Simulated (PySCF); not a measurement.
Two species compared at the same levels of theory.

First species: C₆H₁₁FOSi.
InChI=1S/C6H11FOSi/c1-3-5-4-9(8-2)6(5)7/h9H,3-4H2,1-2H3/t9-/m1/s1

Second species: C₄H₁₃FSi₂.
InChI=1S/C4H13FSi2/c5-3-1-2-4(6)7/h4H,1-3H2,6-7H3

Levels: PBE0/pcSseg-1 for dipole moment, HOMO energy, LUMO energy and HOMO–LUMO gap; GFN2-xTB for rotational constant A and rotational constant C. Geometries: GFN2-xTB. Each structure is a single optimised conformer of the isolated species, non-relativistic unless stated. Electronic properties by PySCF.

The conformers computed, where there is a choice (atom-mapped SMILES and torsion angles):
- `[CH3:1][CH2:2][C:3]1=[C:4]([F:5])[Si@H:6]([O:7][CH3:8])[CH2:9]1`: C1–C2–C3–C4 107°, C4–Si6–O7–C8 93°
- `[F:1][CH2:2][CH2:3][CH2:4][CH:5]([SiH3:6])[SiH3:7]`: F1–C2–C3–C4 66°, C2–C3–C4–C5 -179°, C3–C4–C5–Si6 -66°

Question: Which of the two has the higher HOMO–LUMO gap, and by how much?

Answer: The second: 8.76 eV against 7.04 eV, a difference of 1.72 eV.

Question: Which has the higher dipole moment?

Answer: The first: 1.45 D against 1.37 D, a difference of 0.08 D.

Question: Which has the higher rotational constant C?

Answer: The second: 0.701 GHz against 0.683 GHz, a difference of 0.018 GHz.

Question: Which of the two has the higher LUMO energy, and by how much?

Answer: The second: 0.48 eV against 0.14 eV, a difference of 0.34 eV.

Question: Which of the two has the higher HOMO energy, and by how much?

Answer: The first: -6.90 eV against -8.28 eV, a difference of 1.38 eV.

Question: Which of the two has the higher rotational constant A, and by how much?

Answer: The first: 2.331 GHz against 2.324 GHz, a difference of 0.007 GHz.

On the first: The dipole equals about 4.8 × 10⁻³⁰ C·m (1 D = 3.33564 × 10⁻³⁰ C·m). A dipole of 1.45 D is allowed in C1, and pure rotational transitions are dipole-allowed.

On the second: In atomic units the dipole is 0.54 e·bohr (1 au = 2.5417 D).

Of two timed runs behind this (PBE0/pcSseg-1 NMR shielding; inputs of 20 atoms), the shorter took 72 s of wall time and the longer 81 s, on one thread of Arm Neoverse N1 or Intel Xeon at 2.5 GHz. The hosts were shared with other jobs.
